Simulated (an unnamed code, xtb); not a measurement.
One start relaxed at several levels (xtb for GFN2-xTB, else the unnamed code in def2-TZVP with def2 ECPs; the unnamed code runs restricted): HfF2Cl2, start shape: square pyramidal with the centre at the apex.

```xyz
5

Hf     0.3630     0.5111     0.6547
Cl    -0.1530     1.6390    -1.9583
Cl    -2.5039     0.1621     0.4985
F      0.1626    -1.7746     1.4314
F      2.1315    -0.5377    -0.6262
```
Charge 0, spin multiplicity 1.

The start has about Cs symmetry, which a relaxation tends to keep; saddle points are then followed down their imaginary modes, and whether a run stops on one can hang on numerical noise. Bonds are judged by distance (1.2 times the sum of covalent radii, 1.32 for bridging hydrogen, 1.5 where pieces are held stiffly; atoms across a flat four-ring of two O, N, S or halogen bridges, and doubly bridged s-block atoms, are not joined).

| level | first stationary point | lowering from it (kcal/mol) | final structure | point group | Cl–Hf bonds (Å) | F–Hf bonds (Å) | lowest mode (cm⁻¹) | rough cost (core-s, shared machine) |
|---|---|---|---|---|---|---|---|---|
| GFN2-xTB | first-order saddle, 63i cm⁻¹ | 15.6 | same bonds, four-coordinate with largest angles of 158° and 102°, trans Cl/Cl | C2v | 2.273 | 1.855 | 42 | - |
| PBE | first-order saddle, 148i cm⁻¹ | 50.6 | same bonds, tetrahedral | C2v | 2.343 | 1.901 | 97 | 200 |
| PBE0 | first-order saddle, 150i cm⁻¹ | 50.6 | same bonds, tetrahedral | C2v | 2.332 | 1.886 | 99 | 400 |

Spin–orbit coupling is left out, which matters for heavy atoms.
